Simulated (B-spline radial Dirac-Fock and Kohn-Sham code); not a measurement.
# EELS cross sections of the Pm M4 edge

System: the Pm atom, configuration [Xe] 4f5 6s2. Method: the first Born approximation with generalised oscillator strengths from a Dirac-Hartree-Slater potential (longitudinal and transverse terms; continuum final states only, so no white lines or fine structure). Computed with a radial B-spline solver. The edge is taken at 1052.0 eV (tabulated value).

Input file task.json (cfg lists n, l and occupation; rrms is the nuclear radius in fm):

```json
{"items": [{
  "Z": 61,
  "q": 0,
  "cfg": [[1, 0, 2], [2, 0, 2], [2, 1, 6], [3, 0, 2], [3, 1, 6], [3, 2, 10], [4, 0, 2], [4, 1, 6], [4, 2, 10], [4, 3, 5], [5, 0, 2], [5, 1, 6], [6, 0, 2]],
  "A": 145,
  "rrms": 4.962,
  "do": "eels",
  "beams": [[60, 5], [60, 10], [60, 20], [80, 20], [80, 50], [100, 5], [100, 20], [100, 50], [120, 10], [120, 20], [200, 100], [300, 5], [300, 20], [300, 100]],
  "edges": {"M4": 1052.0}
}]}
```

Launch: `python xray2_run.py task.json out`

Edge shape dσ/dE in barn per eV:

```csv
E − edge (eV),"60 kV, 10 mrad","100 kV, 5 mrad","100 kV, 50 mrad"
1,0.620,0.305,2.43
3,1.19,0.591,4.29
6,2.28,1.13,7.86
10,3.77,1.87,12.8
15,5.01,2.49,17.0
20,5.56,2.76,18.9
30,5.86,2.91,20.2
40,5.80,2.87,20.2
50,5.55,2.75,19.5
65,5.15,2.54,18.4
80,4.82,2.38,17.5
100,4.42,2.17,16.4
125,3.97,1.94,15.2
150,3.59,1.75,14.1
200,2.94,1.43,12.2
250,2.44,1.18,10.7
300,2.03,0.972,9.39
```

For the first setting the maximum lies 30 eV above the edge, a delayed edge: the centrifugal barrier keeps slow electrons of high angular momentum away from the core. The intensity 300 eV above the edge is 35 % of the maximum.
